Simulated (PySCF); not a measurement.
**The 18-electron isoelectronic series, non-relativistic**

All values are computed (PySCF 2.14, energy differences of UHF-based or UKS calculations, no spin-orbit coupling). Each ion has its own even-tempered basis scaled to its charge (16s10p4d4f for the first); frozen: 1s2. Ionisation energies in eV.

| ion | configuration | UHF | MP2 (outer shells) | CCSD (outer shells) | CCSD(T) (outer shells) | LDA | PBE | PBE0 | NIST (with spin-orbit, Breit and QED) |
| --- | --- | --- | --- | --- | --- | --- | --- | --- | --- |
| U⁷⁴⁺ | [Ar] (1S) | 9468.3 | 9469.1 | 9469.0 | 9469.0 | 9468.9 | 9470.0 | 9470.1 | 9720 ± 90 (t) |
| Pu⁷⁶⁺ | [Ar] (1S) | 9954.0 | 9954.8 | 9954.7 | 9954.7 | 9954.6 | 9955.7 | 9955.8 | 10230 ± 110 (t) |
| Cm⁷⁸⁺ | [Ar] (1S) | 10451.6 | 10452.5 | 10452.4 | 10452.4 | 10452.2 | 10453.3 | 10453.4 | 10760 ± 120 (t) |
| Cf⁸⁰⁺ | [Ar] (1S) | 10961.3 | 10962.1 | 10962.0 | 10962.0 | 10961.8 | 10963.0 | 10963.1 | 11300 ± 150 (t) |
| Fm⁸²⁺ | [Ar] (1S) | 11483.1 | 11483.9 | 11483.8 | 11483.8 | 11483.5 | 11484.7 | 11484.9 | 11850 ± 170 (t) |
| No⁸⁴⁺ | [Ar] (1S) | 12016.9 | 12017.8 | 12017.6 | 12017.6 | 12017.3 | 12018.5 | 12018.7 | 12420 ± 200 (t) |
| Rf⁸⁶⁺ | [Ar] (1S) | 12563.0 | 12563.8 | 12563.7 | 12563.7 | 12563.3 | 12564.6 | 12564.8 | 13010 ± 240 (t) |
| Sg⁸⁸⁺ | [Ar] (1S) | 13121.1 | 13121.9 | 13121.8 | 13121.8 | 13121.5 | 13122.8 | 13122.9 | 13600 ± 300 (t) |
| Hs⁹⁰⁺ | [Ar] (1S) | 13691.2 | 13692.0 | 13691.9 | 13691.9 | 13691.5 | 13692.9 | 13693.0 | 14200 ± 300 (t) |
| Ds⁹²⁺ | [Ar] (1S) | 14273.7 | 14274.5 | 14274.4 | 14274.4 | 14273.9 | 14275.3 | 14275.5 | 14800 ± 400 (t) |

Each ion has its own basis, so a series isn't perfectly smooth.

NIST values marked (s) are semi-empirical, (t) theoretical. Open shells are high-spin determinants of the terms that Hund's rules give.

All relativistic terms are absent from the calculated values; where these lie close to NIST, scalar and spin-orbit shifts of opposite sign can cancel.
